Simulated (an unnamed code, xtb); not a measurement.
## Isomers of CH7FN2Si in order of energy

5 gas-phase structures of CH7FN2Si, found in a search over its isomers (lower ones may exist). Each was relaxed with GFN2-xTB; where two conformers were screened, the lower at r2SCAN-D4/def2-SVP is listed:

A. `C[Si](N)(N)F`, a singlet
B. `NCN[SiH2]F`, a singlet
C. `C[NH2+][Si@H-](=N)F`, a singlet
D. `CNN[SiH2]F`, a singlet
E. `CN[Si@H](N)F`, a singlet

Question: Estimate their order in r2SCAN-D4/def2-SVP energy at these geometries, lowest first.

Answer: Calculated order at r2SCAN-D4/def2-SVP: A (0.0), E (81.5), B (204.5), C (255.2), D (318.0) kJ/mol.

Energies above the lowest of each column, in kJ/mol; the last columns are at PBE0-D3(BJ)/def2-SVP geometries and were run for some of them only (a dash: not run or not comparable):

```tsv
structure	GFN2-xTB	HF/STO-3G	r2SCAN-D4/def2-SVP	PBE0-D3(BJ)/def2-SVP	CCSD(T)/def2-SVP + ΔMP2/def2-TZVPP
A	31.6	0.0	0.0	0.0	0.0
E	0.0	64.2	81.5	75.1	86.7
B	46.6	160.0	204.5	–	–
C	122.3	462.8	255.2	–	–
D	118.6	225.6	318.0	–	–
```

CCSD(T)/def2-SVP + ΔMP2/def2-TZVPP puts A lowest of those it was run on; GFN2-xTB picks E. Some further structures that were screened fall inside this span and aren't listed. Flexible structures stand in one conformer each, not always the lowest. Frequencies (PBE0-D3(BJ)/def2-SVP) were run for A, E alone. The ΔMP2 step shifts differences by up to 18.7 kJ/mol, which makes them less sure. ΔMP2 is the change of the MP2 energy from the smaller to the larger basis.

Over these structures GFN2-xTB departs from r2SCAN-D4/def2-SVP by 66.5 kJ/mol on average once a common shift is removed. The r2SCAN-D4/def2-SVP energy: about 1.8 s on a shared host (unnamed code).

Hardware for the timed runs behind this: 2 threads of Arm Neoverse V1. The machines were shared, and the unnamed code was a development build.
